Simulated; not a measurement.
Reactions of `C=C([SiH3])S`.

Gas-phase electronic energies from the program, PBE0-D4/def2-TZVP geometries. CCSD(T)/CBS is the MP2 limit (def2-TZVPP, def2-QZVPP) plus CCSD(T) − MP2 in def2-TZVPP, frozen cores. This one scheme is used for every species. Elements past krypton have def2 core potentials. For Ga, I, Sc outer-core shells are correlated without core-valence functions, which leaves a few kJ/mol of doubt a bond. Scalar relativity is left out up to krypton. Each species was taken in one conformer, which may not be the lowest.

Task: Order these by ΔE at CCSD(T)/CBS, lowest first. (Estimate.)
A. `C=C([SiH3])S` + `B[S][GaH][SiH3]` → `[SiH3][S][GaH][SiH3]` + `BC(=C)S`
B. `C=C([SiH3])S` + `OC(F)[SiH2]S` → `FC([SiH3])[SiH2]S` + `C=C(O)S`
C. `C=C([SiH3])S` + `CO[SiH](O)O` → `CO[SiH](O)O[SiH3]` + `C=CS`
D. `C=C([SiH3])S` + `[NH2][Sc]([OH])[O][SiH3]` → `[NH2][Sc]([O][SiH3])[O][SiH3]` + `C=CS`
E. `C=C([SiH3])S` + `OB(F)F` → `FB(F)O[SiH3]` + `C=CS`
F. `C=C([SiH3])S` + HI → `C=C(S)I` + SiH₄
G. `C=C([SiH3])S` + `[SiH3][CH2][GaH][Cl]` → `C=C(S)[SiH2][SiH3]` + `[CH3][GaH][Cl]`

Result: D (-110.2 kJ/mol), C (-100.7 kJ/mol), E (-83.9 kJ/mol), A (-4.9 kJ/mol), G (+5.3 kJ/mol), B (+25.9 kJ/mol), F (+45.7 kJ/mol).

Largest T1 diagnostic: 0.015, for `[NH2][Sc]([OH])[O][SiH3]`.

Wall times of runs on species here: PBE0-D4/def2-TZVP vibrational analysis (16 runs), 3.6 s to 2.9 min each. They ran on 2 to 4 threads of various AMD EPYC, Arm Neoverse and Intel Xeon processors (where recorded), plus one NVIDIA H100 GPU for 3 of the runs. Some shared hosts and GPUs; development build.
